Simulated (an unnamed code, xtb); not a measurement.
One start, two levels: [HfCl3(OSiH3)]+ (intended: bonds 3 Cl–Hf, 1 Hf–O, 3 H–Si, 1 O–Si), all coordinates scaled by 0.88.

```xyz
9

Hf    -0.2008     1.0569     0.7406
Cl    -0.9408     2.8720     0.4576
Cl     1.0567     1.2202     2.2567
Cl    -1.6781    -0.0937     1.3712
O      0.4328     0.2926    -0.5533
Si     0.3474    -1.0703    -0.9801
H      0.8792    -1.8062    -0.0525
H      1.0081    -1.1202    -2.0814
H     -0.9045    -1.3512    -1.1588
```
Charge +1, spin multiplicity 2.

With GFN2-xTB as run in xtb 6.7.1 the first stationary point (minimum) lies 127.8 kcal/mol below the start; the intended bonds are there; point group C1.

**Question.** What does B3LYP (VWN5)/def2-TZVP with def2 ECPs, unrestricted (unnamed code) give from the same start?

**Answer.** The same bonds in a different shape: the first stationary point (minimum) lies 268.3 kcal/mol below the start; Hf–O–Si, which stays bent with GFN2-xTB, opens to almost linear; point group Cs.
Bonds (Å): Hf1–Cl2 2.317, Hf1–Cl3 2.348, Hf1–Cl4 2.317, Hf1–O5 2.010, O5–Si6 1.644, Si6–H7 1.475, Si6–H8 1.475, Si6–H9 1.549; angles (°): Cl2–Hf1–Cl3 113.0, Cl2–Hf1–Cl4 112.7, Cl2–Hf1–O5 108.7, Cl3–Hf1–Cl4 112.9, Cl3–Hf1–O5 100.0, Cl4–Hf1–O5 108.6, Hf1–O5–Si6 179.3, O5–Si6–H7 111.7, O5–Si6–H8 111.7, O5–Si6–H9 97.2, H7–Si6–H8 119.0, H7–Si6–H9 107.4, H8–Si6–H9 107.4. Spin–orbit coupling is left out, which matters for heavy atoms. The multiplicity was held at 2; other spin states were not compared, and one may lie lower.
GFN2-xTB: This xTB method has no spin polarisation; the multiplicity only sets the occupations.
B3LYP (VWN5): <S²> = 0.76. Bonds are judged by distance (1.2 times the sum of covalent radii, 1.32 for bridging hydrogen, 1.5 where pieces are held stiffly; atoms across a flat four-ring of two O, N, S or halogen bridges, and doubly bridged s-block atoms, are not joined). The Hf···Si contact across the bent oxygen falls within this limit in the start and in the GFN2-xTB minimum, but is not counted as a bond.
